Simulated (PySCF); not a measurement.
Calculated properties of `[H][Sn][H]`

SnH2.
Geometry (PBE0-D3(BJ)/def2-SVP, Å), atoms numbered from 1 in this order:
```
atom  x, y, z in Å
Sn1    0.0050   -0.0085   -0.8383
H2     1.2601   -0.0184    0.4269
H3    -1.2651    0.0269    0.4113
```

PBE0-D3(BJ)/def2-SVP geometry optimisation, gas phase, def2 core potentials past Kr (PySCF):

- Point group: C2v
- Rotational constants A, B, C: 161.224, 157.230, 79.601 GHz

CAM-B3LYP/def2-SVPD ground state, ΔSCF and vertical TDDFT (core frozen in the response) (PySCF):

- Dipole moment: 0.78 D
- HOMO energy: -7.84 eV
- LUMO energy: -2.02 eV
- HOMO–LUMO gap: 5.82 eV
- Lowest singlet excitation: 2.30 eV (538 nm, f = 0.012)
- Strongest line among the 10 lowest singlet transitions: S10 at 8.42 eV (147 nm, f = 0.809)
- Lowest triplet excitation (Tamm–Dancoff): 1.38 eV
- Static isotropic polarisability: 48.2 au
- Vertical ionisation energy: 9.05 eV
- Vertical electron affinity: 1.04 eV

PBE0/pcSseg-1 (def2-TZVP on Sn) ground state and GIAO shieldings (PySCF):

* Lowest Mulliken atomic charge: -0.08 e on H2/H3
* Highest Mulliken atomic charge: +0.17 e on Sn1
* 1H chemical shifts (computed TMS as zero) by class: 11.39 (H2/H3) ppm

Monoisotopic mass (most abundant isotopes): 121.9178 u.

The dipole matches unit charges of opposite sign 0.16 Å apart (1 e·Å = 4.8032 D). The ΔSCF ionisation energy exceeds −ε(HOMO) by 1.21 eV with CAM-B3LYP. The largest Löwdin shares of the LUMO are 0.86 on Sn1, 0.07 on H3 and 0.07 on H2. Point group C2v permits a dipole; with 0.78 D the species has a pure rotational spectrum. S1 lies 3.52 eV below the HOMO–LUMO gap; its leading configuration is HOMO→LUMO, weight 0.99. −ε(LUMO) is 2.02 eV against a ΔSCF electron affinity of 1.04 eV. With B = h/(8π²I), that is 505.379 GHz u Å² over I, the principal moments of inertia are 3.13, 3.21 and 6.3 u Å² (most abundant isotopes). The largest Löwdin shares of the HOMO are 0.72 on Sn1, 0.14 on H2 and 0.14 on H3.

Atoms past krypton carry effective core potentials; spin–orbit coupling is left out. Atoms bound to Sn lack the heavy atom's spin–orbit term in their shielding, so their NMR values are less reliable.

Wall times with 3 atoms in the input: PBE0/pcSseg-1 Sn:def2-TZVP NMR shielding, 0.6 s; PBE0-D3(BJ)/def2-SVP geometry optimisation, 1 s; TDDFT CAM-B3LYP/def2-SVPD, 1.3 s. They ran on one thread (processor not recorded). Each time covers all that its run computed.
